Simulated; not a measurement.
The input (input.yaml):

```yaml
accuracy: low
crystal:
  lattice:
    - [7.36, 0.0, 0.0]
    - [-3.68, 6.373947, 0.0]
    - [0.0, 0.0, 13.9]
  atoms:
    - { symbol: Zr, position: [0.0, 0.0, 0.176259] }
    - { symbol: S, position: [0.3333333, 0.1666667, 0.2805755] }
    - { symbol: S, position: [0.1666667, 0.3333333, 0.0719424] }
    - { symbol: Zr, position: [0.0, 0.5, 0.176259] }
    - { symbol: S, position: [0.3333333, 0.6666667, 0.2805755] }
    - { symbol: S, position: [0.1666667, 0.8333333, 0.0719424] }
    - { symbol: Zr, position: [0.5, 0.0, 0.176259] }
    - { symbol: S, position: [0.8333333, 0.1666667, 0.2805755] }
    - { symbol: S, position: [0.6666667, 0.3333333, 0.0719424] }
    - { symbol: Zr, position: [0.5, 0.5, 0.176259] }
    - { symbol: S, position: [0.8333333, 0.6666667, 0.2805755] }
    - { symbol: S, position: [0.6666667, 0.8333333, 0.0719424] }
basis:
  ecutwfc: 420.0
kpoints:
  mp_grid: { grid: [2, 2, 1] }
hamiltonian:
  xc: lda
scf:
  occupations: { method: fermi_dirac, width: 0.05 }
  lower_state_search: "off"
relax:
  f_tol: 0.08
  max_steps: 25
  adjacent_minimum: "off"
output:
  write_density: true
  write_potential: true
  elf: true
  volumetric_format: npy
```

Launched with:

```bash
$ dft run input.yaml --threads 1 --pin off --max-ram 3072MiB --backend cpu --events-out ev --progress --plain --runs-dir out
```

Hardware: 1 thread of Arm Neoverse V1, on a shared host.

Problem. Roughly how long does this run take, and how much memory?

Solution. 14 s, with a peak of 0.64 GiB, for 3 ionic steps.
